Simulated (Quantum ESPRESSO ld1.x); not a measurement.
Results of a calculation; reference values are marked as such.
Species: Md7+. Configuration: [Rn] 5f8. Level of theory: Dirac Kohn-Sham, relativistic LDA (MacDonald-Vosko exchange, VWN5 correlation), spin-unpolarised, spherical densities, point nucleus; open shells fill j = l - 1/2 first (ld1.x of Quantum ESPRESSO 7.5).

Unscreened Slater integrals over Kohn-Sham orbitals (eV). Large and small components are both included.

integral,value
"F0(5f7/2,5f7/2)",26.345
"F2(5f7/2,5f7/2)",13.423
"F4(5f7/2,5f7/2)",8.9054
"F6(5f7/2,5f7/2)",6.5940
"F0(5f7/2,5f5/2)",26.600
"F2(5f7/2,5f5/2)",13.546
"F4(5f7/2,5f5/2)",8.9866
"G2(5f7/2,5f5/2)",13.520
"G4(5f7/2,5f5/2)",8.9722
"G6(5f7/2,5f5/2)",6.6445
"F0(5f7/2,6p3/2)",19.755
"F2(5f7/2,6p3/2)",8.3610
"G2(5f7/2,6p3/2)",4.4037
"G4(5f7/2,6p3/2)",3.4729
"F0(5f7/2,6p1/2)",21.843
"G4(5f7/2,6p1/2)",5.0253
"F0(5f5/2,5f5/2)",26.863
"F2(5f5/2,5f5/2)",13.680
"F4(5f5/2,5f5/2)",9.0789
"F0(5f5/2,6p3/2)",19.843
"F2(5f5/2,6p3/2)",8.2671
"G2(5f5/2,6p3/2)",4.2025
"G4(5f5/2,6p3/2)",3.3396
"F0(5f5/2,6p1/2)",21.966
"G2(5f5/2,6p1/2)",6.4505
"F0(6p3/2,6p3/2)",17.137
"F2(6p3/2,6p3/2)",9.4810
"F0(6p3/2,6p1/2)",18.191
"G2(6p3/2,6p1/2)",9.1927
"F0(6p1/2,6p1/2)",19.607

Time and hardware: the calculation behind this took 0.93 s on one thread of Intel Xeon at 2.6 GHz. The host was shared with other jobs.
